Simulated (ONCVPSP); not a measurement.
# Cutoff test, curium (Cm), ONCV

```json
{"Element": "Cm (Z = 96)", "Generator": "ONCVPSP 4.0.1", "Type": "optimised norm-conserving Vanderbilt (ONCV)", "Functional": "LDA (Perdew-Zunger)", "Relativity": "scalar-relativistic", "Frozen core": "[Xe] 4f14 5d10", "Valence charge": "18", "Reference configuration": "5f7 6s2 6p6 6d1 (charge +2)", "Partial waves": "6s: rc 2.40 bohr, ncon 4, nbas 7, qcut 4.1 1/bohr, 3 projectors, debl 3.3 Ha; 6p: rc 2.55 bohr, ncon 4, nbas 8, qcut 6.8 1/bohr, 2 projectors, debl 1.1 Ha; 6d: rc 2.35 bohr, ncon 5, nbas 8, qcut 4.2 1/bohr, 2 projectors, debl 1.1 Ha; 5f: rc 1.75 bohr, ncon 4, nbas 8, qcut 10.9 1/bohr, 2 projectors, debl 3.5 Ha", "Local potential": "polynomial inside 1.45 bohr (lpopt 1, dvloc0 0 Ha)", "Core correction": "Teter function, fcfact 3.25, rcfact 1.35"}
```

In the s channel the program set the typed energies aside and used -2.584, 0.050, 3.350 Ha. In the p channel the program set the typed energies aside and used -1.472, 0.250 Ha.

Q: For each optimised wave give the share of its norm inside rc, the residual kinetic energy above qcut (Ha) and the cutoffs (Ha) for errors of 10, 1, 0.1 and 0.01 mHa per electron.

A:

```csv
wave,norm inside rc,residual KE,10 mHa,1 mHa,0.1 mHa,0.01 mHa
6s,0.981,1.2e-04,2.8,6.0,9.7,22.0
s projector 2,0.122,6.7e-04,3.0,7.8,23.4,30.1
s projector 3,0.076,2.0e-02,9.1,19.2,35.0,40.0
6p,0.930,8.8e-09,4.4,10.9,14.2,16.7
p projector 2,0.107,1.2e-08,4.2,11.1,14.9,17.6
6d,0.457,2.6e-04,4.2,5.7,19.4,37.7
d projector 2,0.101,1.8e-04,4.5,6.0,11.2,42.3
5f,0.853,1.0e-07,36.9,43.4,48.6,52.7
f projector 2,0.083,7.3e-07,36.0,43.9,50.2,54.8
```

The occupied waves need 43 Ha and 49 Ha for 1 and 0.1 mHa. Note: no bound ghost flagged; GHOST(+) flagged for p at 130.6 eV, s at 142.1 eV.

The ONCVPSP run behind this took 6.5 s of wall time on one thread (processor not recorded).
